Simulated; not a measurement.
Isolated molecules relaxed with PBE0-D4/def2-TZVP; ΔE leaves out vibrations. CCSD(T)/CBS is the MP2 limit (def2-TZVPP, def2-QZVPP) plus CCSD(T) − MP2 in def2-TZVPP, frozen cores. def2 core potentials past Kr. For I outer-core shells are correlated without core-valence functions, which leaves a few kJ/mol of doubt a bond. Each species was taken in one conformer, which may not be the lowest.

Reaction (substitution at a C–C bond): `C[CH2][AlH][I]` + `C#C[SiH](O)F` → `C#C[SiH](F)OC` + `[CH3][AlH][I]`

`C[CH2][AlH][I]`:

```xyz
10

C     0.540    0.637   -1.030
C    -0.037   -0.620   -0.386
Al   -0.657   -0.487    1.458
I    -0.434    1.676    2.660
H     1.402    1.016   -0.475
H     0.866    0.453   -2.058
H    -0.193    1.447   -1.058
H    -0.883   -1.003   -0.972
H     0.698   -1.437   -0.405
H    -1.304   -1.684    2.264
```

`C#C[SiH](O)F`:

```xyz
8

C     0.853    1.477    1.305
C     0.460    0.721    0.451
Si   -0.172   -0.395   -0.839
O    -1.395   -1.302   -0.274
F     1.050   -1.308   -1.293
H     1.204    2.145    2.058
H    -0.670    0.326   -2.018
H    -1.330   -1.666    0.610
```

`C#C[SiH](F)OC`:

Cartesian coordinates in Å:
```
C 1.612 1.936 0.710
C 0.745 1.114 0.873
Si -0.602 -0.090 1.105
F 0.023 -1.322 1.897
O -1.198 -0.561 -0.323
C -0.451 -0.967 -1.452
H 2.382 2.661 0.571
H -1.717 0.453 1.893
H 0.394 -0.296 -1.632
H -0.077 -1.986 -1.321
H -1.112 -0.943 -2.319
```

`[CH3][AlH][I]`:

Z-matrix (Å, degrees):
```
C
Al 1 1.940
H 1 1.091 2 112.7
H 1 1.095 2 110.3 3 121.2
H 1 1.095 2 110.3 3 -121.2
I 2 2.483 1 119.5 3 0.2
H 2 1.580 1 124.3 3 -179.8
```

| species | MP2/def2-QZVPP energy (Eh) |
| --- | --- |
| `C[CH2][AlH][I]` | -619.04762 |
| `C#C[SiH](O)F` | -541.91248 |
| `C#C[SiH](F)OC` | -581.12499 |
| `[CH3][AlH][I]` | -579.81842 |

(1) Work out ΔE.

Largest T1 diagnostic among the species: 0.013.

Results:

(1) ΔE = (-581.12499) + (-579.81842) − (-619.04762) − (-541.91248) = 0.01669 Eh = +0.45 eV. CCSD(T)/CBS gives +0.41 eV.

In def2-TZVPP, CCSD(T) changes the Hartree–Fock value by +0.12 eV (the triples alone add +0.01 eV) and MP2 changes it by +0.17 eV.

Wall times of runs on species here (7 to 11 atoms): PBE0-D4/def2-TZVPP single point (4 runs), 2.1 to 3.5 s each; MP2/def2-QZVPP single point (4 runs), 10 to 28 s each; PBE0-D4/def2-TZVP relaxation (4 runs), 13 to 39 s each; PBE0-D4/def2-TZVP vibrational analysis (3 runs), 68 s to 3.2 min each; CCSD(T)/def2-TZVPP single point (4 runs), 41 s to 4.5 min each. They ran on 2 to 4 threads of Arm Neoverse V1 (where recorded). Some hosts were shared, and the program was a development build.
